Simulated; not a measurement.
Species: C2H5F2Ge, charge 0, multiplicity 2. It need not be the lowest isomer of its formula. 
Geometry from a B3LYP-D3(BJ)/def2-TZVP optimisation:
SMILES: [CH2][Ge]([CH3])([F])[F]
```xyz
10

C      1.5610     0.1916    -1.1534
Ge     0.0220     0.0079    -0.0330
C     -1.7472     0.3414    -0.7444
F      0.0709    -1.6050     0.6303
F      0.2195     1.0312     1.3707
H      2.3883    -0.5021    -1.0794
H      1.6603     1.0007    -1.8656
H     -1.8089     1.3625    -1.1191
H     -1.9608    -0.3541    -1.5547
H     -2.4780     0.2064     0.0513
```
Charge 0, spin multiplicity 2.

Total electronic energies in hartree. Valence correlation only, unless marked. Open shells are spin-unrestricted. No spin-orbit coupling. The frozen core is the preceding noble-gas configuration, with the filled d and f shells of earlier blocks. No relativistic terms. CBS marks a two-point X^-3 extrapolation of the correlation energy; Hartree-Fock from the larger set.

```json
[
 {"level": "HF/6-31G", "program": "unnamed code", "energy (Eh)": "-2352.54261"},
 {"level": "BLYP/def2-TZVPD", "program": "unnamed code", "energy (Eh)": "-2356.06677"},
 {"level": "r2SCAN/def2-TZVPD", "program": "unnamed code", "energy (Eh)": "-2355.93698"},
 {"level": "LC-wPBE-D3(BJ)/def2-TZVPD", "program": "unnamed code + dftd3", "energy (Eh)": "-2355.65206"},
 {"level": "RPA@PBE/cc-pVTZ", "program": "unnamed code", "energy (Eh)": "-2354.52668"},
 {"level": "MP2/cc-pVTZ", "program": "unnamed code", "energy (Eh)": "-2354.03624"},
 {"level": "CCSD/cc-pVDZ", "program": "unnamed code", "energy (Eh)": "-2353.68821"},
 {"level": "CCSD(T)/cc-pVTZ", "program": "unnamed code", "energy (Eh)": "-2354.09939"},
 {"level": "CCSD(T)/CBS(cc-pVTZ,cc-pVQZ)", "program": "unnamed code", "energy (Eh)": "-2354.2553"}
]
```

Totals of different functionals don't rank their quality; only differences between species are comparable.
